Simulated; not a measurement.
Species: Ra24+. Configuration: [Kr] 4d10 4f14 5s2 5p1.5 6p0.5 (fractional occupations, a model configuration).

Calculated with a radial shooting solver on a logarithmic mesh with Libxc functionals: Dirac Kohn-Sham, PBE, spin-unpolarised, spherical densities, point nucleus; open shells fill j = l - 1/2 first.

Energy parts (eV):
total: -675285.63
kinetic: 811273.09
electron-nucleus: -1689944.75
Hartree: 214778.52
exchange-correlation: -11392.49

Orbitals (lengths in bohr, moments of r in powers of bohr; <r^-3> diverges for s and p1/2):
orbital  occ.  eigenvalue (eV)  <r^-3>       <r^4>      <r>      <r^2>  small-component weight
1s1/2       2        -104643.6       -   2.468e-07  0.01455  0.0002958                1.15e-01
2s1/2       2        -19708.72       -  0.00003423  0.06040   0.004390                2.69e-02
2p1/2       2        -18997.22       -  0.00001984  0.04919   0.003053                2.70e-02
2p3/2       4        -15918.65   30100  0.00003503  0.05888   0.004224                2.32e-02
3s1/2       2        -5332.153       -    0.001219   0.1570    0.02835                9.18e-03
3p1/2       2        -5010.422       -    0.001043   0.1478    0.02559                9.13e-03
3p3/2       4        -4308.007    7341    0.001579   0.1653    0.03176                8.02e-03
3d3/2       4        -3792.899    1301    0.001010   0.1429    0.02395                7.91e-03
3d5/2       6        -3647.027    1026    0.001140   0.1481    0.02561                7.63e-03
4s1/2       2        -1741.539       -     0.02487   0.3417     0.1318                3.30e-03
4p1/2       2        -1598.376       -     0.02552   0.3406     0.1321                3.20e-03
4p3/2       4        -1416.956    1918     0.03697   0.3750     0.1596                2.78e-03
4d3/2       4        -1186.873   317.2     0.03902   0.3725     0.1596                2.59e-03
4d5/2       6        -1152.730   244.5     0.04321   0.3827     0.1683                2.48e-03
4f5/2       6        -851.1644   59.47     0.04534   0.3721     0.1614                2.16e-03
4f7/2       8        -842.4009   56.07     0.04748   0.3770     0.1655                2.12e-03
5s1/2       2        -770.5665       -      0.3550   0.6773     0.5108                1.21e-03
5p1/2     1.5        -712.1904       -      0.4019   0.6960     0.5411                1.14e-03
5p3/2       0        -659.9223   568.8      0.5357   0.7493     0.6265                1.04e-03
6p1/2     0.5        -413.5758       -       3.266    1.187      1.568                5.83e-04
6p3/2       0        -390.9548   250.7       4.070    1.255      1.753                5.45e-04

The highest occupied level is 6p1/2 at -413.58 eV. The configuration is held as typed, so some empty levels lie below it. The density falls to 0.001 e/bohr^3 at r = 1.97 bohr.

Cost: the run behind this took 0.21 s of wall time on one thread (processor not recorded).
